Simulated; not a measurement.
Reactions of C$_{2}$H$_{6}$N$_{2}$O (`N=COCN`).

Program: an electronic-structure code. Geometries: PBE0-D4/def2-TZVP. ΔE: electronic, gas phase. CBS: MP2 limit from def2 TZ/QZ plus the TZ coupled-cluster correction, frozen cores. This one scheme is used for every species, atoms too. DFT in def2-TZVPP. Open shells (•) are unrestricted, without spin–orbit coupling. Spin–orbit coupling would lower the free atoms: a little for C, O. Bonds to Ge, Se are less sure, by a few kJ/mol each and by 10 to 20 or more in all where they break to atoms, as the def2 sets lack core-valence functions. Scalar relativity is left out up to krypton. One conformer a species, not always the lowest.

```csv
reaction,r2SCAN-D4 (kJ/mol),CCSD(T)/CBS(def2) (kJ/mol)
`N=COCN` + `FCS` → `NCSCF` + `N=CO`,-34,-38
`N=COCN` → `NC1NCO1`,57,50
`N=COCN` → `NC(N)=CO`,-1,-5
`N=COCN` + H₂Se → `N=COC[SeH]` + NH₃,-8,-14
`N=COCN` + `[SH][GeH3]` → `NC[S][GeH3]` + `N=CO`,-35,-40
`N=COCN` + H–F → `N=COCF` + NH₃,4,14
`N=COCN` → 2 C• + 6 H• + 2 N• + O•,4213,4210
```

Largest T1 diagnostic: 0.014, for `N=CO`.

Wall times of runs on species here: CCSD(T)/def2-TZVPP single point (13 runs), 0.25 s to 4.3 min each. They ran on 2 to 4 threads of various AMD EPYC, Arm Neoverse and Intel Xeon processors (where recorded). Some shared hosts; development build.
